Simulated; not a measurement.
Coulomb parameter of the 6d shell of neutral bohrium in the model configuration [Rn] 5f14 6d5.5 7s1.5, as a second difference U = [E(n + 0.5) + E(n - 0.5) - 2 E(n)] / (0.5)^2 with all orbitals relaxed. "Bare": the charge of the atom changes with n. "Screened": the 7s shell takes up the change at fixed total charge, which measures U(6d,6d) + U(7s,7s) - 2 U(6d,7s). Calculated with a radial shooting solver on a logarithmic mesh with Libxc functionals: scalar-relativistic Kohn-Sham, LDA (Slater exchange, Perdew-Wang correlation), spin-unpolarised, spherical densities, point nucleus.

| case | configuration | E - E(n) (eV) |
|---|---|---|
| start | [Rn] 5f14 6d5.5 7s1.5 | 0.000 |
| bare +0.5 | [Rn] 5f14 6d6 7s1.5 | -1.236 |
| bare -0.5 | [Rn] 5f14 6d5 7s1.5 | 3.128 |
| screened +0.5 | [Rn] 5f14 6d6 7s1 | 1.579 |
| screened -0.5 | [Rn] 5f14 6d5 7s2 | -1.508 |

U(bare) = 7.566 eV, U(screened by 7s) = 0.282 eV, against the Slater integral F0(6d,6d) = 11.090 eV with frozen orbitals. The step up makes a negative ion, whose loosely bound charge lowers the bare value.

Cost: 5 timed runs behind this took 0.18 to 0.2 s of wall time each (median 0.18 s), on one thread (processor not recorded).
